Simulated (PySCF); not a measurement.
**Checking a proposed structure**

A compound C₅H₁₁NSi₃ gives the data below (simulated from a calculation) and was assigned the structure `N#CCC1=C[SiH2]C1([SiH3])[SiH3]`.

$^{13}$C{$^{1}$H} NMR (computed): δ 141.2 (CH), 124.1 (C), 123.3 (CH2), 28.5 (CH2), -10.1 (CH2).

$^{1}$H NMR (400 MHz, computed): δ 6.26 (m, 1H), 5.46 (m, 1H), 5.43 (m, 1H), 4.79 (m, 2H), 4.76 (m, 2H), 2.23 (d, 2H), 0.74 (m, 1H), 0.58 (m, 1H).

[PySCF: σ from GIAO-PBE0/pcSseg-1; GFN2-xTB geometry; in vacuum; relativity neglected; single conformer; rapidly exchanging positions averaged]

References, each an isolated molecule treated in the same way: $^{1}$H (σref 31.72) and $^{13}$C (σref 186.93) vs TMS.

Question: Compare with the shifts computed for the proposed structure, pairing carbons in order of shift.

Answer: Atom-mapped SMILES (the numbers label the heavy atoms): `[N:1]#[C:2][CH2:3][C:4]1=[CH:5][SiH2:6][C:7]1([SiH3:8])[SiH3:9]` (H(Xn): hydrogen on atom n).

| atom | computed for proposal | given list | difference |
| --- | --- | --- | --- |
| C4 | 171.0 | 141.2 | +29.8 |
| C5 | 132.3 | 124.1 | +8.2 |
| C2 | 121.4 | 123.3 | -1.9 |
| C3 | 23.1 | 28.5 | -5.4 |
| C7 | 15.8 | -10.1 | +25.9 |

The rms difference is 18.2 ppm and the largest +29.8 ppm at C4 (fully substituted alkene carbon). The carbon types in order of shift don't match either: C, CH, C, CH2, C for the proposal against CH, C, CH2, CH2, CH2 in the data. The proposal doesn't fit.

Question: Which isomer fits?

Answer: `C([Si]1(CC=C)[SiH2]C[SiH2]1)#N`.

- Carbon types of the structure: 1 × C, 1 × CH, 3 × CH2, leaving 4 H on heteroatoms.
- δC 141.2: alkene CH; as expected for a trigonal carbon in a double bond.
- δC 124.1: nitrile carbon; typical of a nitrile.
- δC 123.3: terminal =CH2 carbon; the olefinic region.
- δC -10.1: sp3 CH2 bonded to 2 Si; an electropositive neighbour leaves it electron-rich and shielded.

The shifts were computed for this structure.

Shifts are as computed. Against solution values, carbons near 30 ppm lie about +3 ppm off and those near 130 ppm about +5 ppm. Of 1211 compounds with measured shifts, 218 miss one by over three times the rms of a fit or turn the order of signals round; such compounds aren't used in these exercises. No couplings were computed; multiplicities are counted from neighbouring protons, with m where these are inequivalent, close in shift, in a saturated or five-membered ring or joined by F or P, and br s for small geminal =CH2 splittings.

Timing: of two timed runs behind this (PBE0/pcSseg-1 NMR shielding; inputs of 20 atoms), the shorter needed 60 s of wall time and the longer 73 s, on one thread of Arm Neoverse V1 or Arm Neoverse V2. The hosts were shared, so the times are rough.
